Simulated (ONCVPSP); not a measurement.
# Configuration tests for palladium (Pd) (ONCV)

```
Element                 : Pd (Z = 46)
Generator               : ONCVPSP 4.0.1
Type                    : optimised norm-conserving Vanderbilt (ONCV)
Functional              : PBEsol
Relativity              : scalar-relativistic
Frozen core             : [Ar] 3d10
Valence charge          : 18
Reference configuration : 4s2 4p6 4d10
Partial waves           : 4s: rc 1.60 bohr, ncon 5, nbas 8, qcut 8.7 1/bohr, 1 projector; 4p: rc 1.75 bohr, ncon 4, nbas 9, qcut 7.2 1/bohr, 3 projectors, debl 3.3 Ha; 4d: rc 1.45 bohr, ncon 4, nbas 8, qcut 5.9 1/bohr, local
Local potential         : the d channel
Core correction         : Teter function fitted to the true core (icmod 2), fcfact 0.15
```

Energies are relative to the spin-unpolarised reference configuration 4s2 4p6 4d10; without spin polarisation the order of configurations can differ from experiment. Not all tests gave a result: 1 of 4 tests not solved or not reliable.

| valence configuration | charge | ΔE all-electron (eV) | error AE − PS (meV) |
| --- | --- | --- | --- |
| 4s2 4p6 4d9 | +1 | 9.121 | -3.4 |
| 4s2 4p6 4d8 | +2 | 29.939 | -19 |
| 4s2 4p5 4d10 | +1 | 57.113 | -139 |

Levels in the configuration 4s2 4p6 4d8:

```csv
level,all-electron (eV),pseudo (eV)
4s,-110.385,-110.404
4p,-76.031,-76.059
4d,-27.320,-27.341
```

Run time: the ONCVPSP run behind this needed 2.5 s (wall time) on one thread (processor not recorded).
